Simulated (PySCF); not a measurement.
## Property card for `[O-]C(c1noc(Cl)n1)=O`

Species: C3ClN2O3 (charge -1).
SMILES with atom numbers: `[O:1]=[C:2]([O-:3])[c:4]1[n:5][o:6][c:7]([Cl:8])[n:9]1`

Geometry (GFN2-xTB, Å), atoms numbered from 1 in this order:
```
atom  x, y, z in Å
O1    -2.425   -0.935   -0.953
C2    -1.900    0.058   -0.465
O3    -2.331    1.167   -0.179
C4    -0.341   -0.136   -0.139
N5     0.320   -1.230   -0.354
O6     1.623   -0.988    0.062
C7     1.593    0.276    0.498
Cl8    3.023    0.940    1.094
N9     0.452    0.854    0.410
```

Among its groups: carboxylate, aromatic ring with oxygen and C–Cl bond.

GFN2-xTB geometry:

```yaml
Point_group_of_the_GFN2-xTB_geometry: Cs
Rotational_constants_A_B_C_of_the_GFN2-xTB_geometry: 4.435, 0.764, 0.652 GHz
```

**PBE0/def2-SVPD ground state and vertical TDDFT (core frozen in the response) (PySCF)**

```yaml
HOMO_energy: -2.45 eV
LUMO_energy: 2.52 eV
HOMO–LUMO_gap: 4.97 eV
Lowest_singlet_excitation: 3.85 eV (322 nm, f = 0.000)
Strongest_line_among_the_6_lowest_singlet_transitions: S4 at 4.84 eV (256 nm, f = 0.013)
Lowest_triplet_excitation_Tamm–Dancoff: 3.70 eV
Static_isotropic_polarisability: 78.4 au
Electronic_spatial_extent_⟨r²⟩_about_the_centre_of_nuclear_charge: 1538 bohr²
```

PBE0/pcSseg-1 ground state and GIAO shieldings, non-relativistic (PySCF):

```yaml
Lowest_Hirshfeld_atomic_charge: -0.42 e on O1
Highest_Hirshfeld_atomic_charge: +0.12 e on C7
13C_chemical_shifts_computed_TMS_as_zero_by_class: 177.9 (C4), 167.6 (C7), 154.7 (C2) ppm
Isotropic_shieldings_of_nuclei_other_than_C_and_H_by_class: -151 (N5), -24 (N9), -73 (O6), 5 (O1/O3), 763 (Cl8) ppm
Mayer_bond_orders_between_heavy_atoms: O1–C2 1.80, C2–O3 1.80, C2–C4 0.73, C4–N5 1.68, N5–O6 0.91, O6–C7 1.11, C7–Cl8 1.00, C7–N9 1.68, N9–C4 1.17
```

Monoisotopic mass of the ion (most abundant isotopes, electron mass counted): 146.9603 u.

With B = h/(8π²I), that is 505.379 GHz u Å² over I, the principal moments of inertia are 114.0, 661.5 and 775.5 u Å² (most abundant isotopes). S1 lies 1.12 eV below the HOMO–LUMO gap; its leading configuration is HOMO→LUMO, weight 0.95. The rotational constants make it an asymmetric top with κ = (2B − A − C)/(A − C) = -0.94, nearer the prolate limit (−1). The polarisability is 11.61 Å³ as a volume (1 au = 0.148185 Å³), or 1.06 au for each of the 74 electrons. The vertical singlet–triplet gap S1 − T1 is 0.15 eV (TDDFT singlet less Tamm–Dancoff triplet; S1: HOMO→LUMO, weight 0.95; T1: HOMO−1→LUMO, weight 0.71). The 6 singlets span 3.85 to 5.07 eV, and their oscillator strengths add up to 0.02. The largest Löwdin shares of the HOMO are 0.57 on O1, 0.30 on O3 and 0.07 on C2. The principal polarisabilities are 48.3, 76.2 and 110.6 au; their mean is the isotropic value.

Geometry: GFN2-xTB; no solvent or vibrations. NMR classes are plain means over equivalent atoms (diastereotopic ones count apart unless rotation or inversion swaps them), as if these changed places fast; in this geometry the members of some classes differ. No diffuse functions stand in pcSseg-1, which bears on an anion's orbital energies.

Wall time of the runs with 9 atoms in the input: PBE0/pcSseg-1 NMR shielding, 41 s; TDDFT PBE0/def2-SVPD, 53 s. They ran on one thread of Arm Neoverse N1. Each time covers all that its run computed. The hosts were shared with other jobs.
